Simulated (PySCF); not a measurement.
Isomers of C8H16N2, mass 140.131 u with the commonest isotopes. Theory: PBE0/pcSseg-1 in PySCF (dipole) on a GFN2-xTB geometry, gas phase. One conformer each, none proved a minimum here; rigid rotors.

Problem. Order these by rotational constant C, largest first.
A. `[CH3:1][NH:2]/[N:3]=[C:4](\[CH:5]([CH3:6])[CH3:7])[CH:8]1[CH2:9][CH2:10]1` with C1–N2–N3–C4 160°, N3–C4–C5–C6 122°, N3–C4–C8–C9 19°
B. `[CH3:1][CH:2]([CH3:3])[NH:4][N:5]=[C:6]1[CH2:7][CH2:8][CH2:9][CH2:10]1` with C1–C2–N4–N5 55°, C2–N4–N5–C6 158°, N5–C6–C7–C8 175°, C6–C7–C8–C9 28°, C7–C8–C9–C10 -39°, C8–C9–C10–C6 35°
C. `[CH3:1][CH2:2][N:3]1[CH2:4][CH2:5][CH2:6][N:7]1[CH:8]1[CH2:9][CH2:10]1` with C1–C2–N3–C4 84°, C6–N7–C8–C9 94°, C2–N3–C4–C5 96°, N3–C4–C5–C6 8°, C4–C5–C6–N7 12°, C5–C6–N7–C8 93°
D. `[CH3:1][N:2]1[CH2:3][CH2:4][C:5]([C:6]([CH3:7])([CH3:8])[CH3:9])=[N:10]1` with C1–N2–C3–C4 -154°, N2–C3–C4–C5 15°, C3–C4–C5–C6 173°, C1–N2–N10–C5 151°

Solution. C (803.0 MHz), D (768.2 MHz), A (727.3 MHz), B (594.6 MHz).

Problem. Order these by out-of-plane moment Σ m c² = (Ia + Ib − Ic)/2, smallest first.
A. `[CH3:1][N:2]1[CH2:3][CH2:4][C:5]([C:6]([CH3:7])([CH3:8])[CH3:9])=[N:10]1` with C1–N2–C3–C4 -154°, N2–C3–C4–C5 15°, C3–C4–C5–C6 173°, C1–N2–N10–C5 151°
B. `[CH3:1][NH:2]/[N:3]=[C:4](\[CH:5]([CH3:6])[CH3:7])[CH:8]1[CH2:9][CH2:10]1` with C1–N2–N3–C4 160°, N3–C4–C5–C6 122°, N3–C4–C8–C9 19°
C. `[CH3:1][CH2:2][N:3]1[CH2:4][CH2:5][CH2:6][N:7]1[CH:8]1[CH2:9][CH2:10]1` with C1–C2–N3–C4 84°, C6–N7–C8–C9 94°, C2–N3–C4–C5 96°, N3–C4–C5–C6 8°, C4–C5–C6–N7 12°, C5–C6–N7–C8 93°
D. `[CH2:1]=[CH:2][N:3]([CH3:4])[N:5]1[CH2:6][CH2:7][CH2:8][CH2:9][CH2:10]1` with C1–C2–N3–C4 -11°, C2–N3–N5–C6 92°, N3–N5–C6–C7 -165°, N5–C6–C7–C8 -58°, C6–C7–C8–C9 55°, C7–C8–C9–C10 -56°

Solution. C (56.51 u·Å²), A (62.08 u·Å²), D (71.86 u·Å²), B (74.33 u·Å²).

Problem. Order these by rotational constant B, smallest first.
A. `[CH3:1][CH:2]([CH3:3])[NH:4][N:5]=[C:6]1[CH2:7][CH2:8][CH2:9][CH2:10]1` with C1–C2–N4–N5 55°, C2–N4–N5–C6 158°, N5–C6–C7–C8 175°, C6–C7–C8–C9 28°, C7–C8–C9–C10 -39°, C8–C9–C10–C6 35°
B. `[CH3:1][NH:2]/[N:3]=[C:4](\[CH:5]([CH3:6])[CH3:7])[CH:8]1[CH2:9][CH2:10]1` with C1–N2–N3–C4 160°, N3–C4–C5–C6 122°, N3–C4–C8–C9 19°
C. `[CH2:1]=[CH:2][N:3]([CH3:4])[N:5]1[CH2:6][CH2:7][CH2:8][CH2:9][CH2:10]1` with C1–C2–N3–C4 -11°, C2–N3–N5–C6 92°, N3–N5–C6–C7 -165°, N5–C6–C7–C8 -58°, C6–C7–C8–C9 55°, C7–C8–C9–C10 -56°
D. `[CH3:1][N:2]1[CH2:3][CH2:4][C:5]([C:6]([CH3:7])([CH3:8])[CH3:9])=[N:10]1` with C1–N2–C3–C4 -154°, N2–C3–C4–C5 15°, C3–C4–C5–C6 173°, C1–N2–N10–C5 151°

Solution. A (619.8 MHz), C (781.9 MHz), D (875.8 MHz), B (1087 MHz).

```csv
SMILES,point group,Ia (u·Å²),Ib (u·Å²),Ic (u·Å²),κ,μa (D),μb (D),μc (D)
CN/N=C(\C(C)C)C1CC1,C1,378.57,464.93,694.84,0.18,0.17,1.74,0.50
C=CN(C)N1CCCCC1,C1,178.73,646.33,681.34,-0.96,1.63,0.36,1.21
CCN1CCCN1C1CC1,C1,271.33,471.06,629.37,-0.49,0.39,1.30,0.14
CN1CCC(C(C)(C)C)=N1,C1,204.99,577.06,657.89,-0.87,0.29,1.70,0.65
CC(C)NN=C1CCCC1,C1,158.51,815.37,850.01,-0.98,0.63,1.54,0.54
```

Cost: 5 timed runs behind this (PBE0/pcSseg-1 NMR shielding; inputs of 26 atoms) took 47 s to 3.4 min of wall time each (median 2.8 min), on one thread of Arm Neoverse V1 (where recorded). Some hosts were shared with other jobs.
